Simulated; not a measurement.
Coulomb parameter of the 5f shell of the mendelevium ion Md3+ in the model configuration [Rn] 5f11 7p1, as a second difference U = [E(n + 0.5) + E(n - 0.5) - 2 E(n)] / (0.5)^2 with all orbitals relaxed. "Bare": the charge of the atom changes with n. "Screened": the 7p shell takes up the change at fixed total charge, which measures U(5f,5f) + U(7p,7p) - 2 U(5f,7p). Method: scalar-relativistic Kohn-Sham, BLYP, spin-unpolarised, spherical densities, point nucleus; computed with a radial shooting solver on a logarithmic mesh with Libxc functionals.

| case | configuration | E - E(n) (eV) |
|---|---|---|
| start | [Rn] 5f11 7p1 | 0.000 |
| bare +0.5 | [Rn] 5f11.5 7p1 | -20.058 |
| bare -0.5 | [Rn] 5f10.5 7p1 | 24.246 |
| screened +0.5 | [Rn] 5f11.5 7p0.5 | -11.356 |
| screened -0.5 | [Rn] 5f10.5 7p1.5 | 13.064 |

U(bare) = 16.755 eV, U(screened by 7p) = 6.829 eV, against the Slater integral F0(5f,5f) = 24.684 eV with frozen orbitals.

Time and hardware: 5 timed runs behind this took 0.44 to 0.46 s of wall time each (median 0.44 s), on one thread (processor not recorded).
